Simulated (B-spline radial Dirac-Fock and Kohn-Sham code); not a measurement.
X-ray scattering factor of Mt

System: atomic meitnerium, configuration 1s2 2s2 2p6 3s2 3p6 3d10 4s2 4p6 4d10 4f14 5s2 5p6 5d10 5f14 6s2 6p6 6d8 7s1 (an excited configuration).

Input file task.json (cfg lists n, l and occupation; rrms is the nuclear radius in fm):

```json
{"items": [{
  "Z": 109,
  "q": 0,
  "cfg": [[1, 0, 2], [2, 0, 2], [2, 1, 6], [3, 0, 2], [3, 1, 6], [3, 2, 10], [4, 0, 2], [4, 1, 6], [4, 2, 10], [4, 3, 14], [5, 0, 2], [5, 1, 6], [5, 2, 10], [5, 3, 14], [6, 0, 2], [6, 1, 6], [6, 2, 8], [7, 0, 1]],
  "A": 277,
  "rrms": 6.0196,
  "do": ["scatter"],
  "s": [0.0, 0.05, 0.1, 0.15, 0.2, 0.25, 0.3, 0.35, 0.4, 0.45, 0.5, 0.6, 0.7, 0.8, 0.9, 1.0, 1.1, 1.2, 1.4, 1.6, 1.8, 2.0, 2.5, 3.0, 3.5, 4.0, 5.0, 6.0],
  "pz": [0, 0.1, 0.2, 0.3, 0.4, 0.5, 0.6, 0.8, 1.0, 1.2, 1.4, 1.6, 1.8, 2.0, 2.5, 3.0, 4.0, 5.0, 7.0, 10.0, 15.0, 20.0, 30.0, 40.0, 60.0, 100.0],
  "hv_scatter": [2000, 5000, 8047.8, 17479.3, 100000, 200000, 500000, 1000000]
}]}
```

Run with: `python xray_run.py task.json out`

Method: relativistic Hartree-Fock (Dirac-Fock) wave functions, averaged over the configuration. Computed with a radial finite-basis atomic code. f₀ is the Fourier transform of the spherical electron density, S the Waller-Hartree incoherent function, and s = sin θ/λ.

```
s (Å⁻¹)       f₀       S
      0  109.000   0.000
   0.05  107.570   1.737
    0.1  103.820   5.425
   0.15   98.851   9.120
    0.2   93.539  12.479
   0.25   88.335  15.679
    0.3   83.411  18.743
   0.35   78.815  21.637
    0.4   74.553  24.365
   0.45   70.613  26.945
    0.5   66.981  29.389
    0.6   60.556  33.883
    0.7   55.118  37.915
    0.8   50.510  41.610
    0.9   46.594  45.042
      1   43.247  48.231
    1.1   40.361  51.195
    1.2   37.838  53.968
    1.4   33.566  59.035
    1.6   29.948  63.435
    1.8   26.740  67.101
      2   23.871  70.126
    2.5   18.303  76.070
      3   14.959  80.982
    3.5   13.011  85.209
      4   11.593  88.681
      5    9.055  93.596
      6    7.021  96.853
```

f₀ starts at the number of electrons, 109, and has fallen to half at s ≈ 0.71 Å⁻¹. The sum of ⟨r²⟩ over the electrons is 80.53 bohr². It fixes the forward electron scattering factor, f_e(0) = (a₀/3)Σ⟨r²⟩ = 14.204 Å.
